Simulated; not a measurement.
Reactions of C5HF8InO2, SMILES `FC(F)(F)C1=CC(C(F)(F)F)=[O+][In-]([F])([F])[O]1`.

Computed with an electronic-structure code on PBE0-D4/def2-TZVP structures; ΔE is electronic, products minus reactants. CCSD(T)/CBS is the MP2 limit (def2-TZVPP, def2-QZVPP) plus CCSD(T) − MP2 in def2-TZVPP, frozen cores. Functionals use def2-TZVPP. Elements past krypton have def2 core potentials. For In, Mg, Sn outer-core shells are correlated without core-valence functions, which leaves a few kJ/mol of doubt a bond. Each species was taken in one conformer, which may not be the lowest.

```tsv
reaction	r2SCAN-D4 (kcal/mol)	CCSD(T)/CBS(def2) (kcal/mol)
`FC(F)(F)C1=CC(C(F)(F)F)=[O+][In-]([F])([F])[O]1` + `[CH3][Mg][OH]` → `[CH3][Mg-]1[O]C(C(F)(F)F)=CC(C(F)(F)F)=[O+]1` + `[OH][In]([F])[F]`	-10.6	-8.4
`FC(F)(F)C1=CC(C(F)(F)F)=[O+][In-]([F])([F])[O]1` + `CB(C)O` → `[CH3][In]([F])[F]` + `C[B-]1(O)OC(C(F)(F)F)=CC(C(F)(F)F)=[O+]1`	2.7	5.4
`FC(F)(F)C1=CC(C(F)(F)F)=[O+][In-]([F])([F])[O]1` + `[CH3][Sn][OH]` → `[CH3][Sn-]1[O]C(C(F)(F)F)=CC(C(F)(F)F)=[O+]1` + `[OH][In]([F])[F]`	2.5	3.7
`FC(F)(F)C1=CC(C(F)(F)F)=[O+][In-]([F])([F])[O]1` + `OB(F)O[SiH3]` → `[F][In]([F])[O][SiH3]` + `O[B-]1(F)OC(C(F)(F)F)=CC(C(F)(F)F)=[O+]1`	26.0	28.7
```

Largest T1 diagnostic: 0.018, for `[OH][In]([F])[F]`.

Wall-clock times of runs on species here: CCSD(T)/def2-TZVPP single point (12 runs), 4.6 s to 4.7 min each. They ran on 2 to 11 threads of various AMD EPYC and Arm Neoverse processors (where recorded), plus one NVIDIA H100 GPU for 6 of the runs. Some shared hosts and GPUs; development build.
